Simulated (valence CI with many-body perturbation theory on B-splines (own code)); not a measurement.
## Energy levels of Bk XXV

Level of theory: valence CI with perturbative core correlation (CI+MBPT): five valence electrons over a frozen Dirac-Fock core [Xe] 4f14, radial functions for each j: 7 s, 7 p, 8 d, 6 f, 4 g, 1 h, with the one-electron correlation potential Σ1, the two-electron term Σ2, the three-electron term Σ3, Breit, model QED; selected CI, second order for the rest, scaled by the run's own slope (own B-spline code, finite nucleus).

No measured spectrum was set against this ion. As an estimate, terms of the open shell hold to 2 to 4 % of their energy, and close levels can change places. Among the levels kept, up to 540 cm⁻¹ of a level comes from second order outside the variational space, and about a tenth of that is noise between levels of different J, which matters for small intervals. Excitations out of the core, of the other parity, are not computed and may begin above about 89.3 eV (a cautious bound); beyond it only levels of the ground parity were kept, without lifetimes.

Levels 46 to 68 of 68, with energies above the lowest level, (5d3/2^4 5d5/2) J=5/2. "Leading %" is the weight of the configuration and term that name the level; weights of strongly mixed levels are sums over their largest components and can fall short. In the jj column 3d3/2^4 stands for four electrons in 3d with j = 3/2.

```
No.  Configuration  Term     J  E (cm⁻¹)  Leading %                 Leading jj  Second component
 46         5d4 6s    2F   5/2   1286900         30    5d3/2^3 5d5/2 6s (96 %)    22 % 5d4 6s 4G
 47         5d4 6s    6D   5/2   1363000         47  5d3/2^2 5d5/2^2 6s (91 %)    15 % 5d4 6s 2D
 48         5d4 6s    6D   1/2   1365900         42  5d3/2^2 5d5/2^2 6s (96 %)    20 % 5d4 6s 2S
 49         5d4 6s    6D   9/2   1368400         36  5d3/2^2 5d5/2^2 6s (96 %)    30 % 5d4 6s 4H
 50         5d4 6s    6D   7/2   1369400         46  5d3/2^2 5d5/2^2 6s (91 %)    16 % 5d4 6s 4G
 51         5d4 6s    4D   3/2   1374100         36  5d3/2^2 5d5/2^2 6s (95 %)    19 % 5d4 6s 4F
 52         5d4 6s    4H  11/2   1381000         59  5d3/2^2 5d5/2^2 6s (99 %)    31 % 5d4 6s 4G
 53         5d4 6s    4H   7/2   1381100         34  5d3/2^2 5d5/2^2 6s (98 %)    31 % 5d4 6s 4D
 54         5d4 6s    4D   5/2   1382500         49  5d3/2^2 5d5/2^2 6s (97 %)    33 % 5d4 6s 4G
 55         5d4 6s    2I  13/2   1389700         50  5d3/2^2 5d5/2^2 6s (98 %)    50 % 5d4 6s 4H
 56         5d4 6s    4D   3/2   1390400         42  5d3/2^2 5d5/2^2 6s (96 %)    40 % 5d4 6s 4P
 57         5d4 6s    2H   9/2   1390700         40  5d3/2^2 5d5/2^2 6s (98 %)    23 % 5d4 6s 4H
 58         5d4 6s    4D   1/2   1395000         62  5d3/2^2 5d5/2^2 6s (97 %)    26 % 5d4 6s 2P
 59         5d4 6s    4F   5/2   1397100         43  5d3/2^2 5d5/2^2 6s (97 %)    22 % 5d4 6s 4D
 60         5d4 6s    2F   7/2   1398000         26  5d3/2^2 5d5/2^2 6s (97 %)    24 % 5d4 6s 4F
 61         5d4 6s    2I  11/2   1398500         52  5d3/2^2 5d5/2^2 6s (99 %)    41 % 5d4 6s 2H
 62         5d4 6s    2G   9/2   1401200         54  5d3/2^2 5d5/2^2 6s (98 %)    33 % 5d4 6s 4G
 63         5d4 6s    2G   7/2   1405000         71  5d3/2^2 5d5/2^2 6s (98 %)    16 % 5d4 6s 4G
 64         5d4 6s    2F   5/2   1407600         44  5d3/2^2 5d5/2^2 6s (97 %)    19 % 5d4 6s 2D
 65         5d4 6s    2D   3/2   1407800         31  5d3/2^2 5d5/2^2 6s (95 %)    30 % 5d4 6s 2P
 66         5d4 6s    4F   3/2   1427500         56  5d3/2^2 5d5/2^2 6s (96 %)    19 % 5d4 6s 2D
 67         5d4 6s    4P   5/2   1427800         34  5d3/2^2 5d5/2^2 6s (96 %)    24 % 5d4 6s 2F
 68         5d4 6s    4F   9/2   1431000         65  5d3/2^2 5d5/2^2 6s (95 %)    26 % 5d4 6s 2G
```

Where two levels of one J and parity lie close, their mixing, g and order are uncertain.

Time and hardware: the run behind this took 27 min of wall time on one thread of Intel Xeon at 2.3 GHz. The host was shared with other jobs.
